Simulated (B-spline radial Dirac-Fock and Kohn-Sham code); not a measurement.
# Binding energies of Po³³⁺

System: the Po³³⁺ ion, [Kr] 4d10 4f5; nuclear rms radius 5.5628 fm (A = 209).

The run's input, task.json:

```json
{"items": [{
  "Z": 84,
  "q": 33,
  "cfg": [[1, 0, 2], [2, 0, 2], [2, 1, 6], [3, 0, 2], [3, 1, 6], [3, 2, 10], [4, 0, 2], [4, 1, 6], [4, 2, 10], [4, 3, 5]],
  "A": 209,
  "rrms": 5.5628,
  "do": ["binding"]
}]}
```

Command: `python xray_run.py task.json out`

The computed values come from an atomic code on a B-spline grid: multi-electron Dirac-Fock with separately optimised hole states, Breit and Lamb-shift corrections added in first order. Electron correlation is not included. Energies are counted from the vacuum level.

All terms are in eV, carry their sign (relaxation lowers the binding energy) and add up to the binding energy; ⟨r⟩ is the mean radius of the orbital in the initial state.

| subshell | −ε (Koopmans) | relaxation | Gaunt | retardation | QED | binding energy | ⟨r⟩ (bohr) |
| --- | --- | --- | --- | --- | --- | --- | --- |
| K | 94944.5 | -75.09 | -387.74 | 36.71 | -185.87 | 94332.5 | 0.016 |
| L1 | 18278.2 | -36.70 | -45.59 | 3.46 | -29.07 | 18170.3 | 0.065 |
| L2 | 17586.4 | -41.81 | -77.29 | 7.94 | -1.16 | 17474.1 | 0.053 |
| L3 | 15126.8 | -37.34 | -51.35 | 11.57 | -3.41 | 15046.2 | 0.062 |
| M1 | 5411.8 | -13.71 | -9.11 | 0.67 | -6.88 | 5382.8 | 0.167 |
| M2 | 5101.8 | -14.86 | -15.36 | 1.36 | -0.47 | 5072.5 | 0.158 |
| M3 | 4538.0 | -12.97 | -9.96 | 2.33 | -0.91 | 4516.4 | 0.174 |
| M4 | 4039.6 | -15.67 | -6.98 | 0.65 | 0.49 | 4018.1 | 0.151 |
| M5 | 3921.8 | -14.98 | -4.96 | 0.71 | 0.18 | 3902.7 | 0.156 |
| N1 | 2120.3 | -2.67 | -2.53 | 0.23 | -1.95 | 2113.4 | 0.356 |
| N2 | 1982.1 | -2.78 | -4.14 | 0.39 | -0.12 | 1975.4 | 0.354 |
| N3 | 1823.8 | -2.27 | -2.62 | 0.67 | -0.25 | 1819.3 | 0.381 |
| N4 | 1598.5 | -2.48 | -1.65 | 0.19 | 0.12 | 1594.7 | 0.375 |
| N5 | 1567.1 | -2.30 | -1.12 | 0.21 | 0.04 | 1563.9 | 0.383 |
| N6,7 | 1295.5 | -2.71 | -0.16 | 0.03 | 0.09 | 1292.7 | 0.364 |

For the deepest level, K (1s), the Breit terms make up -0.372 % of the binding energy, QED -0.197 % and orbital relaxation -0.080 %.

Going to the tabulated ground configuration of the next ion removes an electron from N6,7 (4f), computed at 1292.7 eV. NIST lists 1320 ± 70 eV as the ionisation energy of this species (theoretical), +27.25 eV from the computed value, within the stated uncertainty.
